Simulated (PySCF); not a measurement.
A series of related molecules.

All values: PBE0/pcSseg-1 (PySCF) at GFN2-xTB geometries, gas phase, one conformer each.

Problem. Rank by HOMO–LUMO gap, highest first.
A. `F[SiH2]N[C@@H]1CC[C@@H]1C(F)F`
B. `C#C[C@@H]1CC[C@H]1N[SiH2]F`
C. `F[SiH2]NC1CCC1`
D. `C1[C@@H]([C@H](N[SiH2]F)C1)C1CC1`
E. `C/N=C\[C@@H]1CC[C@@H]1N[SiH2]F`
F. `N[C@@H]1CC[C@@H]1N[SiH2]F`

Solution. C (7.59 eV), A (7.38 eV), B (7.25 eV), D (7.07 eV), F (6.76 eV), E (6.62 eV).

Problem. Rank by dipole moment, lowest first.
A. `[CH3:1][C@@H:2]1[CH2:3][CH2:4][C@@H:5]1[NH:6][SiH2:7][F:8]` with C4–C5–N6–Si7 161°, C5–N6–Si7–F8 -49°, C1–C2–C3–C4 -105°, C2–C3–C4–C5 -12°, C3–C4–C5–N6 135°, C1–C2–C5–C4 104°
B. `[F:1][SiH2:2][NH:3][C@@H:4]1[CH2:5][CH2:6][C@H:7]1[CH2:8][SiH3:9]` with F1–Si2–N3–C4 176°, Si2–N3–C4–C5 149°, C6–C7–C8–Si9 -71°, N3–C4–C5–C6 -134°, C4–C5–C6–C7 15°, C5–C6–C7–C8 -136°, N3–C4–C7–C6 135°
C. `[NH2:1][C@@H:2]1[CH2:3][CH2:4][C@@H:5]1[NH:6][SiH2:7][F:8]` with H–N1–C2–C3 180° and 60°, C4–C5–N6–Si7 167°, C5–N6–Si7–F8 176°, N1–C2–C3–C4 -134°, C2–C3–C4–C5 12°, C3–C4–C5–N6 106°, N1–C2–C5–C4 131°
D. `[N:1]#[C:2][C@@H:3]1[CH2:4][CH2:5][C@H:6]1[NH:7][SiH2:8][F:9]` with C5–C6–N7–Si8 -162°, C6–N7–Si8–F9 -179°, C2–C3–C4–C5 -131°, C3–C4–C5–C6 13°, C4–C5–C6–N7 -134°, C2–C3–C6–C5 132°
E. `[CH:1]#[C:2][C@@H:3]1[CH2:4][CH2:5][C@H:6]1[NH:7][SiH2:8][F:9]` with C5–C6–N7–Si8 -162°, C6–N7–Si8–F9 -179°, C2–C3–C4–C5 -132°, C3–C4–C5–C6 13°, C4–C5–C6–N7 -135°, C2–C3–C6–C5 133°
F. `[N:1]#[C:2][CH2:3][C@@H:4]1[CH2:5][CH2:6][C@H:7]1[NH:8][SiH2:9][F:10]` with C2–C3–C4–C5 178°, C6–C7–N8–Si9 -98°, C7–N8–Si9–F10 -38°, C3–C4–C5–C6 -135°, C4–C5–C6–C7 14°, C5–C6–C7–N8 -135°, C3–C4–C7–C6 135°

Solution. C (1.61 D), E (1.93 D), B (2.18 D), A (2.36 D), D (3.62 D), F (5.10 D).

All values together:

```json
{"SMILES": "F[SiH2]NC1CCC1", "change": "parent", "formula": "C4H10FNSi", "μ (D)": "2.33", "HOMO (eV)": "-6.90", "LUMO (eV)": "0.69", "lowest IAO charge (e)": "-0.679 (N)", "highest IAO charge (e)": "+1.192 (Si)", "lowest Hirshfeld charge (e)": "-0.243 (N)", "highest Hirshfeld charge (e)": "+0.445 (Si)"}
{"SMILES": "C/N=C\\[C@@H]1CC[C@@H]1N[SiH2]F", "change": "H on C replaced by CH=NMe", "formula": "C6H13FN2Si", "μ (D)": "0.92", "HOMO (eV)": "-6.82", "LUMO (eV)": "-0.20", "lowest IAO charge (e)": "-0.682 (N)", "highest IAO charge (e)": "+1.202 (Si)", "lowest Hirshfeld charge (e)": "-0.241 (N)", "highest Hirshfeld charge (e)": "+0.453 (Si)"}
{"SMILES": "C[C@@H]1CC[C@@H]1N[SiH2]F", "change": "H on C replaced by CH3", "formula": "C5H12FNSi", "μ (D)": "2.36", "HOMO (eV)": "-6.90", "LUMO (eV)": "0.67", "lowest IAO charge (e)": "-0.676 (N)", "highest IAO charge (e)": "+1.190 (Si)", "lowest Hirshfeld charge (e)": "-0.238 (N)", "highest Hirshfeld charge (e)": "+0.445 (Si)"}
{"SMILES": "N[C@@H]1CC[C@@H]1N[SiH2]F", "change": "H on C replaced by NH2", "formula": "C4H11FN2Si", "μ (D)": "1.61", "HOMO (eV)": "-6.51", "LUMO (eV)": "0.25", "lowest IAO charge (e)": "-0.685 (N)", "highest IAO charge (e)": "+1.210 (Si)", "lowest Hirshfeld charge (e)": "-0.243 (N)", "highest Hirshfeld charge (e)": "+0.449 (Si)"}
{"SMILES": "F[SiH2]N[C@@H]1CC[C@H]1C[SiH3]", "change": "H on C replaced by CH2SiH3", "formula": "C5H14FNSi2", "μ (D)": "2.18", "HOMO (eV)": "-6.88", "LUMO (eV)": "0.28", "lowest IAO charge (e)": "-0.702 (N)", "highest IAO charge (e)": "+1.207 (Si)", "lowest Hirshfeld charge (e)": "-0.247 (N)", "highest Hirshfeld charge (e)": "+0.445 (Si)"}
{"SMILES": "N#C[C@@H]1CC[C@H]1N[SiH2]F", "change": "H on C replaced by CN", "formula": "C5H9FN2Si", "μ (D)": "3.62", "HOMO (eV)": "-7.36", "LUMO (eV)": "0.00", "lowest IAO charge (e)": "-0.683 (N)", "highest IAO charge (e)": "+1.216 (Si)", "lowest Hirshfeld charge (e)": "-0.243 (N)", "highest Hirshfeld charge (e)": "+0.461 (Si)"}
{"SMILES": "C=C(C)[C@@H]1CC[C@@H]1N[SiH2]F", "change": "H on C replaced by isopropenyl", "formula": "C7H14FNSi", "μ (D)": "1.88", "HOMO (eV)": "-6.82", "LUMO (eV)": "0.46", "lowest IAO charge (e)": "-0.679 (N)", "highest IAO charge (e)": "+1.186 (Si)", "lowest Hirshfeld charge (e)": "-0.231 (N)", "highest Hirshfeld charge (e)": "+0.447 (Si)"}
{"SMILES": "F[SiH2]N[C@@H]1CC[C@@H]1C(F)F", "change": "H on C replaced by CHF2", "formula": "C5H10F3NSi", "μ (D)": "3.95", "HOMO (eV)": "-6.92", "LUMO (eV)": "0.47", "lowest IAO charge (e)": "-0.683 (N)", "highest IAO charge (e)": "+1.209 (Si)", "lowest Hirshfeld charge (e)": "-0.248 (N)", "highest Hirshfeld charge (e)": "+0.444 (Si)"}
{"SMILES": "F[SiH2]N[C@@H]1CC[C@@H]1C1CC1", "change": "H on C replaced by cPr", "formula": "C7H14FNSi", "μ (D)": "2.39", "HOMO (eV)": "-6.66", "LUMO (eV)": "0.42", "lowest IAO charge (e)": "-0.695 (N)", "highest IAO charge (e)": "+1.201 (Si)", "lowest Hirshfeld charge (e)": "-0.243 (N)", "highest Hirshfeld charge (e)": "+0.440 (Si)"}
{"SMILES": "N#CC[C@@H]1CC[C@H]1N[SiH2]F", "change": "H on C replaced by CH2CN", "formula": "C6H11FN2Si", "μ (D)": "5.10", "HOMO (eV)": "-7.04", "LUMO (eV)": "0.49", "lowest IAO charge (e)": "-0.683 (N)", "highest IAO charge (e)": "+1.204 (Si)", "lowest Hirshfeld charge (e)": "-0.243 (N)", "highest Hirshfeld charge (e)": "+0.454 (Si)"}
{"SMILES": "C#C[C@@H]1CC[C@H]1N[SiH2]F", "change": "H on C replaced by ethynyl", "formula": "C6H10FNSi", "μ (D)": "1.93", "HOMO (eV)": "-6.89", "LUMO (eV)": "0.36", "lowest IAO charge (e)": "-0.683 (N)", "highest IAO charge (e)": "+1.214 (Si)", "lowest Hirshfeld charge (e)": "-0.244 (N)", "highest Hirshfeld charge (e)": "+0.453 (Si)"}
{"SMILES": "CC[C@@H]1CC[C@@H]1N[SiH2]F", "change": "H on C replaced by C2H5", "formula": "C6H14FNSi", "μ (D)": "2.22", "HOMO (eV)": "-6.85", "LUMO (eV)": "0.66", "lowest IAO charge (e)": "-0.679 (N)", "highest IAO charge (e)": "+1.193 (Si)", "lowest Hirshfeld charge (e)": "-0.230 (N)", "highest Hirshfeld charge (e)": "+0.449 (Si)"}
```

Conformers: `[F:1][SiH2:2][NH:3][CH:4]1[CH2:5][CH2:6][CH2:7]1` with F1–Si2–N3–C4 47°, Si2–N3–C4–C5 -158°, N3–C4–C5–C6 -133°, C4–C5–C6–C7 12°, C5–C6–C7–C4 -12°, N3–C4–C7–C6 132°; `[CH3:1]/[N:2]=[CH:3]\[C@@H:4]1[CH2:5][CH2:6][C@@H:7]1[NH:8][SiH2:9][F:10]` with N2–C3–C4–C5 -171°, C6–C7–N8–Si9 147°, C7–N8–Si9–F10 -34°, C3–C4–C5–C6 -101°, C4–C5–C6–C7 -14°, C5–C6–C7–N8 136°, C3–C4–C7–C6 102°; `[CH3:1][C@@H:2]1[CH2:3][CH2:4][C@@H:5]1[NH:6][SiH2:7][F:8]` with C4–C5–N6–Si7 161°, C5–N6–Si7–F8 -49°, C1–C2–C3–C4 -105°, C2–C3–C4–C5 -12°, C3–C4–C5–N6 135°, C1–C2–C5–C4 104°; `[NH2:1][C@@H:2]1[CH2:3][CH2:4][C@@H:5]1[NH:6][SiH2:7][F:8]` with H–N1–C2–C3 180° and 60°, C4–C5–N6–Si7 167°, C5–N6–Si7–F8 176°, N1–C2–C3–C4 -134°, C2–C3–C4–C5 12°, C3–C4–C5–N6 106°, N1–C2–C5–C4 131°; `[F:1][SiH2:2][NH:3][C@@H:4]1[CH2:5][CH2:6][C@H:7]1[CH2:8][SiH3:9]` with F1–Si2–N3–C4 176°, Si2–N3–C4–C5 149°, C6–C7–C8–Si9 -71°, N3–C4–C5–C6 -134°, C4–C5–C6–C7 15°, C5–C6–C7–C8 -136°, N3–C4–C7–C6 135°; `[N:1]#[C:2][C@@H:3]1[CH2:4][CH2:5][C@H:6]1[NH:7][SiH2:8][F:9]` with C5–C6–N7–Si8 -162°, C6–N7–Si8–F9 -179°, C2–C3–C4–C5 -131°, C3–C4–C5–C6 13°, C4–C5–C6–N7 -134°, C2–C3–C6–C5 132°; `[CH2:1]=[C:2]([CH3:3])[C@@H:4]1[CH2:5][CH2:6][C@@H:7]1[NH:8][SiH2:9][F:10]` with C1–C2–C4–C5 -7°, C6–C7–N8–Si9 103°, C7–N8–Si9–F10 50°, C2–C4–C5–C6 -133°, C4–C5–C6–C7 12°, C5–C6–C7–N8 104°, C2–C4–C7–C6 137°; `[F:1][SiH2:2][NH:3][C@@H:4]1[CH2:5][CH2:6][C@@H:7]1[CH:8]([F:9])[F:10]` with F1–Si2–N3–C4 173°, Si2–N3–C4–C5 -162°, C6–C7–C8–F9 -173°, N3–C4–C5–C6 -135°, C4–C5–C6–C7 12°, C5–C6–C7–C8 106°, N3–C4–C7–C6 133°; `[F:1][SiH2:2][NH:3][C@@H:4]1[CH2:5][CH2:6][C@@H:7]1[CH:8]1[CH2:9][CH2:10]1` with F1–Si2–N3–C4 179°, Si2–N3–C4–C5 10°, C6–C7–C8–C9 100°, N3–C4–C5–C6 -134°, C4–C5–C6–C7 12°, C5–C6–C7–C8 104°, C7–C8–C9–C10 109°; `[N:1]#[C:2][CH2:3][C@@H:4]1[CH2:5][CH2:6][C@H:7]1[NH:8][SiH2:9][F:10]` with C2–C3–C4–C5 178°, C6–C7–N8–Si9 -98°, C7–N8–Si9–F10 -38°, C3–C4–C5–C6 -135°, C4–C5–C6–C7 14°, C5–C6–C7–N8 -135°, C3–C4–C7–C6 135°; `[CH:1]#[C:2][C@@H:3]1[CH2:4][CH2:5][C@H:6]1[NH:7][SiH2:8][F:9]` with C5–C6–N7–Si8 -162°, C6–N7–Si8–F9 -179°, C2–C3–C4–C5 -132°, C3–C4–C5–C6 13°, C4–C5–C6–N7 -135°, C2–C3–C6–C5 133°; `[CH3:1][CH2:2][C@@H:3]1[CH2:4][CH2:5][C@@H:6]1[NH:7][SiH2:8][F:9]` with C1–C2–C3–C4 176°, C5–C6–N7–Si8 107°, C6–N7–Si8–F9 45°, C2–C3–C4–C5 -133°, C3–C4–C5–C6 11°, C4–C5–C6–N7 107°, C2–C3–C6–C5 132°.

Problem. Give the shifts from the parent, `F[SiH2]NC1CCC1`.

Solution. 
| SMILES | change in μ (D) | change in HOMO (eV) | change in LUMO (eV) |
| --- | --- | --- | --- |
| C/N=C\[C@@H]1CC[C@@H]1N[SiH2]F | -1.41 | +0.08 | -0.89 |
| C[C@@H]1CC[C@@H]1N[SiH2]F | +0.03 | 0.00 | -0.02 |
| N[C@@H]1CC[C@@H]1N[SiH2]F | -0.72 | +0.39 | -0.44 |
| F[SiH2]N[C@@H]1CC[C@H]1C[SiH3] | -0.15 | +0.02 | -0.41 |
| N#C[C@@H]1CC[C@H]1N[SiH2]F | +1.29 | -0.46 | -0.69 |
| C=C(C)[C@@H]1CC[C@@H]1N[SiH2]F | -0.45 | +0.08 | -0.23 |
| F[SiH2]N[C@@H]1CC[C@@H]1C(F)F | +1.62 | -0.02 | -0.22 |
| F[SiH2]N[C@@H]1CC[C@@H]1C1CC1 | +0.06 | +0.24 | -0.27 |
| N#CC[C@@H]1CC[C@H]1N[SiH2]F | +2.77 | -0.14 | -0.20 |
| C#C[C@@H]1CC[C@H]1N[SiH2]F | -0.40 | +0.01 | -0.33 |
| CC[C@@H]1CC[C@@H]1N[SiH2]F | -0.11 | +0.05 | -0.03 |

Cost: 12 timed runs behind this (PBE0/pcSseg-1 NMR shielding; inputs of 17 to 24 atoms) took 56 s to 2 min of wall time each (median 77 s), on one thread of Arm Neoverse N1 or Arm Neoverse V1. The hosts were shared with other jobs, which can slow a run.
